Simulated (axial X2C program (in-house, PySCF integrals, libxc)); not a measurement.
RaSe: cheaper levels and CCSD(T), two-component

Computed with an in-house all-electron X2C program for linear molecules (integrals from PySCF). Two-component (2c) means X2C with spin–orbit coupling and atomic mean-field two-electron Coulomb and Gaunt terms. Basis: Ra dyall-cv3z [15s17p11d7f1g], Se dyall-cv3z [8s9p6d4f1g] (cores contracted in-house); Gaussian nuclei, density fitting, unrestricted open shells. Masses: Ra 226.025 u, Se 79.917 u.

State: Ω = 0 (closed shell); fragments Ra + Se.

```
level  Re (Å)  ωe (cm⁻¹)  De (eV)
 PBE0   2.738      229.9     3.31
   HF   2.787      228.3      n/a
  MP2   2.767      221.4     2.84
 CCSD   2.775      222.3     2.55
PBE50   2.723      239.2     3.18
  M06   2.744      226.9     2.59
TPSSh   2.747      226.0      n/a
```

Correlated methods: 16 electrons correlated (number of frozen shells: Ra 5 s, 4 p, 3 d, 1 f; Se 3 s, 2 p, 1 d), 316 virtual spin orbitals or spinors in MP2, 140 natural virtuals in coupled cluster.

CCSD(T), same Hamiltonian and basis:

Re = 2.787 Å, ωe = 214.2 cm⁻¹, De = 2.72 eV; T1 = 0.026 (Lee–Taylor normalisation).

**Question.** Give the differences from CCSD(T) in the columns below.

**Answer.** 

| level | ΔRe (Å) | Δωe (cm⁻¹) | ΔDe (eV) |
| --- | --- | --- | --- |
| PBE0 | -0.049 | 15.7 | 0.59 |
| HF | 0.000 | 14.1 | n/a |
| MP2 | -0.020 | 7.2 | 0.12 |
| CCSD | -0.012 | 8.1 | -0.17 |
| PBE50 | -0.064 | 25.0 | 0.46 |
| M06 | -0.043 | 12.7 | -0.13 |
| TPSSh | -0.040 | 11.8 | n/a |

One determinant describes the state; a PBE0 search over occupations chose it and may have missed a lower one. Closed shells are restricted here (equal orbitals for both partners); the stretched side of such a curve lies too high. Dissociation energies refer to the lowest single-determinant-based atoms at the same level and basis. De is not given where an atomic determinant may have missed its ground term or J level, or where the truncated virtual space spoils (T). Coupled cluster ran in a truncated set of natural virtual spinors; the MP2 energy of the rest was added. (T) has no such correction and the atoms are truncated less, which lowers De at CCSD(T) by a hundredth of an eV or more. The functionals have no current-density term, which raises determinants with orbital currents, atoms included. Some points did not converge and are left out. The T1 diagnostic is large, a sign of multireference character. The stretched end of a curve changes character and is left out.

Cost: 7 timed runs behind this (inputs of 2 atoms) took 9.1 s to 2.8 min of wall time each (median 16 s), on 2 threads of Arm Neoverse V1. The hosts were shared with other jobs, which can slow a run.
